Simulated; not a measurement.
Values are calculated unless marked as measured or tabulated.
Species: Mc. Configuration: [Rn] 5f14 6d9 7s2 7p3 7d1 (a chosen configuration; the ground configuration is not known). Code: a radial shooting solver on a logarithmic mesh with Libxc functionals. Model: scalar-relativistic Kohn-Sham, LDA (Slater exchange, Perdew-Wang correlation), spin-polarised, spherical densities, point nucleus; open shells are filled with parallel spins first (spin-orbit coupling, left out, can overturn this in heavy ions).

Local quantities along the radius. ELF = 1/(1 + alpha^2) is the electron localisation function; alpha = (tau - tau_W)/tau_unif compares the Pauli kinetic energy density with that of the uniform gas (summed over spins); 4 pi r^2 rho is in e/bohr. tau is taken from the large components.

r (bohr)	ELF	alpha	4 pi r^2 rho
0.001078	1.000	0.01794	91.14
0.001286	1.000	0.02173	104.8
0.001546	0.999	0.02702	120.0
0.001858	0.999	0.03434	135.7
0.002216	0.998	0.04423	150.4
0.002663	0.996	0.05932	164.5
0.003176	0.993	0.08107	175.7
0.003817	0.987	0.1166	183.7
0.004552	0.971	0.1715	186.8
0.005471	0.934	0.2667	184.6
0.006577	0.846	0.4273	177.2
0.007842	0.689	0.6721	167.0
0.009427	0.489	1.023	156.7
0.01124	0.359	1.338	151.6
0.01351	0.335	1.410	156.2
0.01611	0.418	1.180	172.3
0.01937	0.577	0.8561	199.1
0.02328	0.711	0.6382	227.0
0.02776	0.759	0.5632	242.8
0.03337	0.715	0.6308	238.7
0.03979	0.566	0.8758	217.8
0.04782	0.385	1.265	195.7
0.05703	0.360	1.332	194.5
0.06855	0.515	0.9698	218.0
0.0824	0.672	0.6994	241.8
0.09825	0.674	0.6959	234.5
0.1181	0.495	1.010	196.6
0.1408	0.344	1.381	168.8
0.1693	0.464	1.075	176.1
0.2019	0.660	0.7170	191.1
0.2426	0.681	0.6844	169.4
0.2916	0.470	1.061	117.0
0.3478	0.296	1.541	83.45
0.418	0.478	1.045	80.47
0.4985	0.643	0.7453	81.24
0.5992	0.594	0.8263	67.00
0.7145	0.476	1.050	47.98
0.8588	0.446	1.115	33.76
1.032	0.517	0.9663	24.94
1.231	0.548	0.9088	18.20
1.48	0.509	0.9819	12.19
1.764	0.468	1.065	7.857
2.121	0.477	1.047	4.806
2.529	0.534	0.9343	2.938
3.04	0.567	0.8736	1.694
3.654	0.457	1.091	0.9183
4.357	0.219	1.890	0.4846
5.237	0.076	3.487	0.2587
6.245	0.049	4.385	0.1667
7.507	0.052	4.274	0.1196
8.951	0.048	4.435	0.08408
10.76	0.033	5.454	0.04935
12.93	0.015	8.062	0.02269
15.42	0.005	14.19	0.008143
18.54	0.001	32.15	0.001986
22.1	0.000	89.51	0.0003585

On this mesh the ELF has minima near r = 0.014, 0.057, 0.14, 0.35, 0.86, 1.8 bohr, which separate the shells, and maxima near 0.028 (0.76), 0.098 (0.67), 0.24 (0.68), 0.50 (0.64), 1.2 (0.55), 3.0 (0.57).

Self-consistent cycle (total energy in hartree, residual of the potential): 1: -50635.74559, 2e+01; 2: -50637.72110, 1e+01; 3: -50632.87985, 2e+00; 4: -50631.72317, 2e-01; 5: -50631.68557, 2e-02; 6: -50631.69279, 2e-03; 7: -50631.69325, 1e-04; 8: -50631.69334, 2e-04; 9: -50631.69333, 4e-06; 10: -50631.69333, 3e-05; 11: -50631.69333, 1e-06; 12: -50631.69333, 6e-07; 13: -50631.69333, 1e-08.

The calculation behind this took 0.42 s (wall time) on one thread (processor not recorded).
